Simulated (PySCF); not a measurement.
Constitutional and geometric isomers with formula C2H6BN. Isolated molecules, 0 K electronic values unless said otherwise. One relaxed conformer stands for each flexible species; it need not be the lowest. Strings in code marks are SMILES.

Method: PBE-D3(BJ)/def2-TZVP // B3LYP-D3(BJ)/def2-TZVP (PySCF). Excitations are Tamm–Dancoff values on a coarser integration grid. The basis has no diffuse functions, so Rydberg states are missing or too high.

A: `C(/B)=C/N`
B: `C=CBN` (C–C–B–N torsion 180°)
C: `B/C=N/C`
D: `[H]/B=C/NC`
E: `[H]/B=C(\C)N`
F: `B/C=C/N`

Question: Which member has the highest T1 excitation (TDA)?

Answer: B (3.96 eV); next is F (3.28 eV).
